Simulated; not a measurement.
All-electron atom: Sr3+ in [Ar] 3d8 4s2 4p5 4d2 (not the ground configuration). All-electron calculation, Dirac Kohn-Sham, PBEsol, spin-unpolarised, spherical densities, finite nucleus; open shells are shared between the two j in proportion to 2j + 1; Fermi nuclear charge, rms radius 4.224 fm. Program: a radial shooting solver on a logarithmic mesh with Libxc functionals.

Unscreened Slater integrals over Kohn-Sham orbitals (eV). Large and small components are both included.

| integral | value |
|---|---|
| F0(4d5/2,4d5/2) | 13.630 |
| F2(4d5/2,4d5/2) | 6.9558 |
| F4(4d5/2,4d5/2) | 4.5825 |
| F0(4d5/2,4d3/2) | 13.667 |
| F2(4d5/2,4d3/2) | 6.9734 |
| G2(4d5/2,4d3/2) | 6.9717 |
| G4(4d5/2,4d3/2) | 4.5928 |
| F0(4d5/2,4p3/2) | 15.266 |
| F2(4d5/2,4p3/2) | 7.5628 |
| G1(4d5/2,4p3/2) | 9.4114 |
| G3(4d5/2,4p3/2) | 5.7694 |
| F0(4d5/2,4p1/2) | 15.362 |
| G3(4d5/2,4p1/2) | 5.7160 |
| F0(4d3/2,4d3/2) | 13.703 |
| F2(4d3/2,4d3/2) | 6.9914 |
| F0(4d3/2,4p3/2) | 15.319 |
| F2(4d3/2,4p3/2) | 7.6045 |
| G1(4d3/2,4p3/2) | 9.4814 |
| G3(4d3/2,4p3/2) | 5.8128 |
| F0(4d3/2,4p1/2) | 15.416 |
| G1(4d3/2,4p1/2) | 9.4066 |
| F0(4p3/2,4p3/2) | 17.736 |
| F2(4p3/2,4p3/2) | 9.3669 |
| F0(4p3/2,4p1/2) | 17.896 |
| G2(4p3/2,4p1/2) | 9.4381 |
| F0(4p1/2,4p1/2) | 18.061 |

The run behind this took 0.12 s on one thread (processor not recorded).
